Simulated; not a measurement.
Reactions of `BO[SiH2][GeH2][F]`.

Computed with an electronic-structure code on PBE0-D4/def2-TZVP structures; ΔE is electronic, products minus reactants. CBS: MP2 limit from def2 TZ/QZ plus the TZ coupled-cluster correction, frozen cores. This one scheme is used for every species. DFT in def2-TZVPP. For Br, Ge outer-core shells are correlated without core-valence functions, which leaves a few kJ/mol of doubt a bond. Scalar relativity is left out up to krypton. One conformer a species, not always the lowest.

| reaction | CCSD(T)/CBS(def2) (kJ/mol) |
| --- | --- |
| `BO[SiH2][GeH2][F]` + H₂ → `BO[SiH2][GeH3]` + H–F | 21 |
| `BO[SiH2][GeH2][F]` + H₂O → `O[SiH2][GeH2][F]` + `BO` | ? |
| `BO[SiH2][GeH2][F]` + `CCN[SiH2]Cl` → `BN(CC)[SiH2]Cl` + `O[SiH2][GeH2][F]` | -3 |
| `BO[SiH2][GeH2][F]` + `[NH2][GeH3]` → `[F][GeH2][NH][GeH3]` + `BO[SiH3]` | -34 |
| `BO[SiH2][GeH2][F]` + HBr → `[F][GeH2][Br]` + `BO[SiH3]` | ? |
| `BO[SiH2][GeH2][F]` + SiH₄ → `[F][GeH2][SiH2][SiH3]` + `BO` | 64 |
| `BO[SiH2][GeH2][F]` + `OC(F)(F)F` → `[F][GeH2][O]C(F)(F)F` + `BO[SiH3]` | -38 |
| `BO[SiH2][GeH2][F]` + `BCS` → `BC[S][GeH2][F]` + `BO[SiH3]` | -55 |
| `BO[SiH2][GeH2][F]` + NH₃ → `BO[SiH2]N` + `[F][GeH3]` | -62 |
| `BO[SiH2][GeH2][F]` + HBr → `BO[SiH2]Br` + `[F][GeH3]` | ? |

Question: Fill in the missing values. (Best estimate.)

Answer: The calculation gave: `BO[SiH2][GeH2][F]` + H₂O → `O[SiH2][GeH2][F]` + `BO`: -5.2 kJ/mol; `BO[SiH2][GeH2][F]` + HBr → `[F][GeH2][Br]` + `BO[SiH3]`: -78.9 kJ/mol; `BO[SiH2][GeH2][F]` + HBr → `BO[SiH2]Br` + `[F][GeH3]`: -96.4 kJ/mol.

Largest T1 diagnostic: 0.014, for `BO`.

Wall-clock times of runs on species here (2 to 15 atoms): PBE0-D4/def2-TZVPP single point (24 runs), 0.05 to 9 s each on 2 to 4 threads, plus one NVIDIA H100 GPU for one of the runs; PBE0-D4/def2-TZVP vibrational analysis (17 runs), 0.15 s to 3 min each on 2 to 4 threads, plus one NVIDIA H100 GPU for one of the runs. They ran on various AMD EPYC, Arm Neoverse and Intel Xeon processors (where recorded). Some hosts and some GPUs were shared, so the times are rough. The program was a development build.
